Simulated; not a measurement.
Results of a calculation; reference values are marked as such.
Pa44+, configuration [Kr] 4d10 4f1 (the NIST ground configuration). Level of theory: scalar-relativistic Kohn-Sham, SCAN, spin-polarised, spherical densities, finite nucleus; open shells are filled with parallel spins first (spin-orbit coupling, left out, can overturn this in heavy ions); meta-GGA in the generalised Kohn-Sham scheme; Fermi nuclear charge, rms radius 5.6995 fm (a radial shooting solver on a logarithmic mesh with Libxc functionals).

Radial electron density D(r) = 4 pi r^2 rho(r):

```
   r/bohr * D(r) (the largest magnitude, 178, reaches the edge; | marks zero)
0.0007903 |    *
 0.000891 |     *
 0.001005 |     *
 0.001133 |       *
 0.001277 |        *
  0.00144 |         *
 0.001624 |           *
 0.001831 |             *
 0.002064 |               *
 0.002327 |                 *
 0.002624 |                   *
 0.002958 |                      *
 0.003336 |                        *
 0.003761 |                           *
  0.00424 |                              *
 0.004781 |                                *
  0.00539 |                                   *
 0.006078 |                                     *
 0.006853 |                                      *
 0.007726 |                                       *
 0.008711 |                                       *
 0.009822 |                                       *
  0.01107 |                                      *
  0.01249 |                                     *
  0.01408 |                                    *
  0.01587 |                                   *
   0.0179 |                                   *
  0.02018 |                                   *
  0.02275 |                                     *
  0.02545 |                                        *
  0.02869 |                                            *
  0.03235 |                                                 *
  0.03648 |                                                    *
  0.04113 |                                                      *
  0.04637 |                                                      *
  0.05228 |                                                   *
  0.05895 |                                                *
  0.06646 |                                            *
  0.07494 |                                           *
  0.08449 |                                            *
  0.09526 |                                               *
   0.1074 |                                                  *
   0.1211 |                                                  *
   0.1365 |                                               *
    0.154 |                                       *
   0.1736 |                               *
   0.1957 |                        *
   0.2207 |                      *
   0.2488 |                       *
   0.2805 |                         *
   0.3163 |                         *
   0.3566 |                     *
   0.4021 |               *
   0.4533 |        *
   0.5111 |    *
   0.5763 | *
   0.6498 |*
   0.7326 *
    0.826 *
   0.9314 *
     1.05 *
```

D(r) has 4 maxima, at r = 0.00878, 0.0431, 0.116, 0.297 bohr, and minima at 0.0176, 0.0761, 0.222 bohr, inside which lie 1.85, 10.91, 29.19 electrons.

Timing: the run behind this took 0.17 s of wall time on one thread (processor not recorded).
